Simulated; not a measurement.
Coulomb parameter of the 5f shell of the nobelium ion No+ in the model configuration [Rn] 5f12 7s1 7p2, as a second difference U = [E(n + 0.5) + E(n - 0.5) - 2 E(n)] / (0.5)^2 with all orbitals relaxed. "Bare": the charge of the atom changes with n. "Screened": the 7p shell takes up the change at fixed total charge, which measures U(5f,5f) + U(7p,7p) - 2 U(5f,7p). Method: scalar-relativistic Kohn-Sham, r2SCAN, spin-unpolarised, spherical densities, finite nucleus; meta-GGA in the generalised Kohn-Sham scheme; Fermi nuclear charge, rms radius 5.9 fm (estimated from 0.836 A^(1/3) + 0.57 fm); computed with a radial shooting solver on a logarithmic mesh with Libxc functionals.

case                   configuration  E - E(n) (eV)
start              [Rn] 5f12 7s1 7p2          0.000
bare +0.5        [Rn] 5f12.5 7s1 7p2        -13.151
bare -0.5        [Rn] 5f11.5 7s1 7p2         16.905
screened +0.5  [Rn] 5f12.5 7s1 7p1.5         -9.966
screened -0.5  [Rn] 5f11.5 7s1 7p2.5         11.797

U(bare) = 15.017 eV, U(screened by 7p) = 7.324 eV, against the Slater integral F0(5f,5f) = 25.292 eV with frozen orbitals.

Cost: 5 timed runs behind this took 0.15 to 0.17 s of wall time each (median 0.16 s), on one thread of Arm Neoverse V2. The hosts were shared with other jobs, which can slow a run.
